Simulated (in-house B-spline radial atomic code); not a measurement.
Checks on a self-consistent run for Cf50+, [Ar] (3d3/2)3 (3d5/2)6 4s2 4p6 4d10 4f3. Method: Dirac-Hartree-Fock, average of the jj configuration, Fermi nucleus of rms radius 5.84348 fm. Calculated with a B-spline radial code for spherical atoms.

```json
{"orbital": "1s1/2", "q": "2", "ε (Eh)": "-5089.41620", "<1/r>": "137.732", "<r²>": "0.000218049", "small-component weight": "0.14778"}
{"orbital": "2s1/2", "q": "2", "ε (Eh)": "-1055.72511", "<1/r>": "35.3749", "<r²>": "0.00317092", "small-component weight": "0.035336"}
{"orbital": "2p1/2", "q": "2", "ε (Eh)": "-1022.48206", "<1/r>": "35.3401", "<r²>": "0.00215415", "small-component weight": "0.035522"}
{"orbital": "2p3/2", "q": "4", "ε (Eh)": "-828.83843", "<1/r>": "24.5329", "<r²>": "0.00330622", "small-component weight": "0.029219"}
{"orbital": "3s1/2", "q": "2", "ε (Eh)": "-340.04276", "<1/r>": "12.9067", "<r²>": "0.0201975", "small-component weight": "0.012474"}
{"orbital": "3p1/2", "q": "2", "ε (Eh)": "-324.85758", "<1/r>": "12.8005", "<r²>": "0.0180136", "small-component weight": "0.012414"}
{"orbital": "3p3/2", "q": "4", "ε (Eh)": "-278.44492", "<1/r>": "9.9592", "<r²>": "0.0236882", "small-component weight": "0.010651"}
{"orbital": "3d3/2", "q": "3", "ε (Eh)": "-255.95414", "<1/r>": "9.79349", "<r²>": "0.0177638", "small-component weight": "0.0104"}
{"orbital": "3d5/2", "q": "6", "ε (Eh)": "-246.91619", "<1/r>": "9.29437", "<r²>": "0.0190189", "small-component weight": "0.010042"}
{"orbital": "4s1/2", "q": "2", "ε (Eh)": "-147.07844", "<1/r>": "5.84986", "<r²>": "0.0845466", "small-component weight": "0.005144"}
{"orbital": "4p1/2", "q": "2", "ε (Eh)": "-140.16857", "<1/r>": "5.76071", "<r²>": "0.0825213", "small-component weight": "0.005063"}
{"orbital": "4p3/2", "q": "4", "ε (Eh)": "-125.60434", "<1/r>": "4.80963", "<r²>": "0.10122", "small-component weight": "0.0044845"}
{"orbital": "4d3/2", "q": "4", "ε (Eh)": "-114.81466", "<1/r>": "4.69544", "<r²>": "0.094674", "small-component weight": "0.0043396"}
{"orbital": "4d5/2", "q": "6", "ε (Eh)": "-112.09880", "<1/r>": "4.47778", "<r²>": "0.100037", "small-component weight": "0.0041338"}
{"orbital": "4f5/2", "q": "1.2857", "ε (Eh)": "-99.84044", "<1/r>": "4.30606", "<r²>": "0.081364", "small-component weight": "0.0038493"}
{"orbital": "4f7/2", "q": "1.7143", "ε (Eh)": "-99.11105", "<1/r>": "4.24398", "<r²>": "0.0831885", "small-component weight": "0.0038041"}
```

Electron-electron repulsion V_ee = 6366.6988 hartree.

Task: What total energy follows from the eigenvalues?

Result: The eigenvalues count the repulsion twice, so E = Σqε - V_ee = -24850.574 - 6366.699 = -31217.273 hartree; the run printed -31217.273.

Task: Does the Dirac virial theorem hold?

Result: For a point nucleus E = -2c²Σq·w, with w the small-component weight. Here Σq·w = 0.82996 and c = 137.0360, so the ratio E/(-2c²Σq·w) is 1.001469; the finite nucleus accounts for the departure from 1.

Task: What diamagnetic shielding (Lamb formula) and susceptibility (Langevin formula) do the radii give?

Result: σ = (α²/3)Σq<1/r> = 792.344/(3·137.036²) = 14064 ppm, and χ = -0.79199×10⁻⁶·Σq<r²> = -1.844×10⁻⁶ cm³/mol with Σq<r²> = 2.328 bohr². Both are non-relativistic formulas without the paramagnetism of open shells; for so heavy an element the full relativistic shielding is larger by tens of per cent and can be twice as large.

The run behind this needed 0.6 s on one thread (processor not recorded).
